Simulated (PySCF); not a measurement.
## Core levels of SMILES C([Te]C(F)(F)F)(F)(F)F, C₂F₆Te

Cartesian coordinates in Å; atom numbers follow the order of the lines, from 1:
```xyz
9

F    -1.0646    1.2647    0.8163
C    -1.4625    0.4530   -0.1511
F    -2.6622    0.8486   -0.5654
F    -1.5691   -0.7667    0.3560
Te   -0.1115    0.4938   -1.8730
C     1.4705   -0.4323   -0.6766
F     1.7191    0.2596    0.4252
F     1.1630   -1.6696   -0.3188
F     2.5753   -0.4683   -1.4158
```

Level of theory for the core levels: PBE0/pcJ-1 (dyall-v2z on Te), isolated molecule, finite nuclei, structure from PBE0-D3(BJ)/def2-SVP (PySCF 2.14 with density-fitted X2C routines).

Spinor energies are not binding energies: they lack relaxation and carry the functional's self-interaction error, while the splittings of deep shells compare well with spectra.

Q: List the spinor energies −ε of Te5 between 25 eV and 9 keV with their spin–orbit splittings (two-component X2C with spin–orbit coupling (screened-nuclear two-electron part)).

A: 
```csv
shell,−ε (eV),splitting (eV)
2s,4881.1,
2p1/2,4569.8,273.99
2p3/2,4295.8,
3s,982.6,
3p1/2,854.4,51.61
3p3/2,802.8,
3d3/2,577.5,10.64
3d5/2,566.8,
4s,172.22,
4p1/2,127.62,9.85
4p3/2,117.77,
4d3/2,46.21,1.52
4d5/2,44.70,
```

Q: What binding energies does ΔSCF with one localised hole give?

A: 
| atom | line | binding energy (eV) | −ε less binding energy (eV) | partner line (eV) |
| --- | --- | --- | --- | --- |
| Te5 | 3d5/2 | 578.62 | -11.81 | 3d3/2 589.26 |
| Te5 | 4d5/2 | 48.56 | -3.87 | 4d3/2 50.08 |

−ε falls short of the binding energy where the functional's self-interaction lifts the orbital by more than relaxation lowers the ion. The partner line adds the orbital splitting. Absolute values are off by a few eV, shifts between compounds are better.

Time and hardware: the PySCF run behind this (9 atoms in its input) needed 7.3 min (wall time) on one thread of Arm Neoverse V2, with a peak memory of 1.7 GiB. The host was shared with other jobs, which can slow a run.
